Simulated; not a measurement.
`C=[C](Cl)[GeH3]` + ethane → `C=C(Cl)CC` + GeH₄ at 500 K and 1 bar (formal exchange of groups at a C–Ge bond).

Isolated molecules relaxed with PBE0-D4/def2-TZVP; ΔE leaves out vibrations. CBS: MP2 limit from def2 TZ/QZ plus the TZ coupled-cluster correction, frozen cores. This one scheme is used for every species. For Ge outer-core shells are correlated without core-valence functions, which leaves a few kJ/mol of doubt a bond. Scalar relativity is left out up to krypton. Each species was taken in one conformer, which may not be the lowest.

```json
{"species": "`C=[C](Cl)[GeH3]`", "CCSD(T)/CBS energy (Eh)": "-2614.96715", "H − E (kJ/mol)": "188.6", "S (J/(mol·K))": "387.2"}
{"species": "`CC`", "CCSD(T)/CBS energy (Eh)": "-79.71954", "H − E (kJ/mol)": "220.5", "S (J/(mol·K))": "259.9"}
{"species": "`C=C(Cl)CC`", "CCSD(T)/CBS energy (Eh)": "-616.18776", "H − E (kJ/mol)": "304.4", "S (J/(mol·K))": "385.2"}
{"species": "GeH₄", "CCSD(T)/CBS energy (Eh)": "-2078.49493", "H − E (kJ/mol)": "99.4", "S (J/(mol·K))": "244.6"}
```

H − E and S are ideal-gas, rigid-rotor, harmonic terms from PBE0-D4/def2-TZVP, for one conformer and one mirror image of each species. 1 Eh = 2625.50 kJ/mol, R = 8.31446 J/(mol·K).

**Question.** By hand: ΔE, ΔH, ΔS and ΔG.

**Answer.** ΔE = (-616.18776) + (-2078.49493) − (-2614.96715) − (-79.71954) = 0.00400 Eh = 10.5 kJ/mol. Δ(H − E) = 304.4 + 99.4 − 188.6 − 220.5 = -5.3, so ΔH = 5.2 kJ/mol. ΔS = 385.2 + 244.6 − 387.2 − 259.9 = -17.3 J/(mol·K). ΔG = 5.2 − 500 × (-17.3)/1000 = 13.9 kJ/mol.

**Question.** By hand: the equilibrium constant, and the temperature at which ΔG would vanish if ΔH and ΔS stayed fixed.

**Answer.** log₁₀ K = −ΔG/(RT ln 10) = -1.5. ΔH and −TΔS have one sign here, so there is no such temperature. One of them is within its doubt of zero, so this could turn.

TΔS isn't small against ΔH here. A doubt of 5 kJ/mol in ΔE shifts log₁₀ K by 0.5 here. Other conformers and mirror images would add mixing entropy, several J/(mol·K) or more a flexible species. These are equilibria of isolated gas molecules and say nothing of rates. Largest T1 diagnostic: 0.012 (customary marks: 0.02 for closed shells, 0.045 for open ones).

Wall times of runs on species here (5 to 12 atoms): PBE0-D4/def2-TZVP relaxation (4 runs), 2.5 to 31 s each; PBE0-D4/def2-TZVP vibrational analysis (4 runs), 17 s to 2.9 min each. They ran on 2 to 4 threads of Arm Neoverse V1 or Intel Xeon at 2.6 GHz (where recorded). Some hosts were shared, so the times are rough. The program was a development build.
